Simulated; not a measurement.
Species: SiH3Cl, charge 0, singlet.
wB97X-D3(BJ)/def2-SVP geometry:
```xyz
5

Si     0.4871    -0.0266     0.8783
Cl    -0.3813    -0.0613    -1.0098
H      0.9531     1.3455     1.2093
H     -0.4664    -0.5088     1.9608
H     -0.8249     0.5794     1.7009
```

Hartree-Fock and MP2 correlation energies in hartree. Open shells are spin-unrestricted; no spin-orbit coupling. Correlated methods leave the cores frozen. No relativity. The restricted determinant of H3ClSi (saddle point or complex, singlet) is unstable towards broken spin symmetry in at least one set run.

```csv
basis,X,E(HF),"E(corr, MP2)"
cc-pV(T+d)Z,3,-750.12837,-0.34341
cc-pV(Q+d)Z,4,-750.13566,-0.37352
cc-pV(5+d)Z,5,-750.13698,withheld
```

Question: Fit E(corr) = E∞ + A/X³ to X = 3 and 4, predict X = 5, and compare with the run.

Answer: A = (-0.34341 - (-0.37352))/(1/27 - 1/64) = 1.4062; E∞ = -0.37352 - A/64 = -0.39549; at X = 5, E∞ + A/125 = -0.38424. The run gave -0.38597, 1.73 mEh below the prediction. The same form on X = 4 and 5 gives E∞ = -0.39903, 3.54 mEh below the first estimate.
